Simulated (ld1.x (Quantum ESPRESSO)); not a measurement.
## neptunium, TM: configuration errors across variants

* Element: neptunium (Np)
* Generator: ld1.x (Quantum ESPRESSO) 7.5
* Type: norm-conserving Troullier–Martins (Kleinman–Bylander form)
* Functional: LDA (PZ)
* Relativity: scalar-relativistic
* Frozen core: [Xe] 4f14 5d10
* Valence charge: 15
* Reference configuration: 5f4 6s2 6p6 6d1 7s0 7p0 (charge +2)
* Partial waves: 6p (bound): rc 2.95 bohr; 6d (bound): rc 3.05 bohr; 5f (bound): rc 1.40 bohr; 6s (bound): rc 2.50 bohr
* Local potential: the s channel
* Core correction: Bessel-smoothed model core inside 1.40 bohr

All-electron excitation energies from the reference (eV): (1) 5f4 6s2 6p6 6d1 7s1 7p0 -12.557; (2) 5f4 6s2 6p6 6d0 7s0 7p0 18.575; (3) 5f4 6s2 6p6 6d1 7s0 7p2 -12.599; (4) 5f3 6s2 6p6 6d0 7s0 7p0 53.024; (5) 5f4 6s2 6p6 6d2 7s0 7p0 -10.851; (6) 5f4 6s1 6p6 6d1 7s2 7p0 35.669; (7) 5f4 6s2 6p6 6d1 7s0 7p0 spin -2.438; (8) 5f4 6s2 6p6 6d1 7s2 7p0 spin -21.868.

Spin tests fill each open shell by Hund’s rule, majority spin first.

Tests that are not counted but printed errors over 1 eV. “base”: 5f4 6s2 6p6 6d1 7s2 7p0 (solver errors, printed error -1615 eV). “wave 6s (bound): rc 2.50 bohr becomes 6s (bound): rc 2.42 bohr”: 5f4 6s2 6p6 6d1 7s2 7p0 (pseudo-atom not self-consistent, printed error -1614 eV); 5f4 6s2 6p6 6d1 7s2 7p0 (spin-polarised) (pseudo-atom not self-consistent, printed error -1621 eV). “wave 6s (bound): rc 2.50 bohr becomes 6s (bound): rc 2.96 bohr”: 5f4 6s2 6p6 6d1 7s2 7p0 (solver errors, printed error -1619 eV); 5f4 6s2 6p6 6d1 7s2 7p0 (spin-polarised) (solver errors, printed error -1627 eV). “wave 6s (bound): rc 2.50 bohr becomes 6s (bound): rc 3.26 bohr”: 5f4 6s2 6p6 6d1 7s2 7p0 (spin-polarised) (solver errors, printed error -1631 eV); 5f4 6s2 6p6 6d1 7s0 7p2 (solver errors, printed error -1620 eV); 1 more. “wave 6s (bound): rc 2.50 bohr becomes 6s (bound): rc 3.48 bohr”: 5f4 6s2 6p6 6d1 7s2 7p0 (spin-polarised) (solver errors, printed error -1630 eV); 5f4 6s2 6p6 6d1 7s2 7p0 (solver errors, printed error -1624 eV); 1 more.

A true bound ghost makes a file unfit for plane-wave use even where its test errors are small: the radial tests pick states by their node count and pass the ghost by. Where a test does run into it, the solver fails or the error is huge.

Errors AE − PS in meV (a dash: test not solved or not reliable):

| change | (1) | (2) | (3) | (4) | (5) | (6) | (7) | (8) | bound ghosts |
| --- | --- | --- | --- | --- | --- | --- | --- | --- | --- |
| base | +3080 | -11 | +427 | +312 | +2.5 | +7635 | +277 | +5018 | none |
| wave 6s (bound): rc 2.50 bohr becomes 6s (bound): rc 1.68 bohr | +163 | -14 | +165 | +158 | +0.6 | +415 | +260 | +492 | none |
| wave 6s (bound): rc 2.50 bohr becomes 6s (bound): rc 1.86 bohr | +375 | -14 | +182 | +177 | +0.6 | +989 | +263 | +815 | none |
| wave 6s (bound): rc 2.50 bohr becomes 6s (bound): rc 2.14 bohr | +1247 | -13 | +253 | +230 | +1.1 | +3264 | +269 | +2141 | none |
| wave 6s (bound): rc 2.50 bohr becomes 6s (bound): rc 2.42 bohr | +2721 | -11 | +388 | +297 | +2.1 | +6814 | +275 | – | none |
| wave 6s (bound): rc 2.50 bohr becomes 6s (bound): rc 2.96 bohr | -5517 | -5.9 | – | +419 | +7.1 | -13194 | +284 | – | s (extra level of the local part) |
| wave 6s (bound): rc 2.50 bohr becomes 6s (bound): rc 3.26 bohr | -5455 | -2.2 | – | +467 | +11 | -13127 | +287 | – | s (extra level of the local part) |
| wave 6s (bound): rc 2.50 bohr becomes 6s (bound): rc 3.48 bohr | -5448 | -0.7 | – | +482 | +13 | -13128 | +287 | – | s (extra level of the local part) |
| wave 6s (bound): rc 2.50 bohr becomes 6s (bound): rc 3.74 bohr | -5447 | +0.5 | – | +493 | +16 | -13133 | +288 | – | s (extra level of the local part) |

Q: Give the same row for: wave 6s (bound): rc 2.50 bohr becomes 6s (bound): rc 2.72 bohr.

A: +4186, -9.2, +572, +359, +3.9, -13513, +280, –; bound ghosts: s (extra level of the local part). Not counted: 5f4 6s2 6p6 6d1 7s2 7p0 (pseudo-atom not self-consistent, printed error -1624 eV); 5f4 6s2 6p6 6d1 7s2 7p0 (spin-polarised) (solver errors, printed error -1463 eV).

Timing: 10 timed runs behind this took 3 to 8.4 s of wall time each (median 4.8 s), on one thread (processor not recorded).
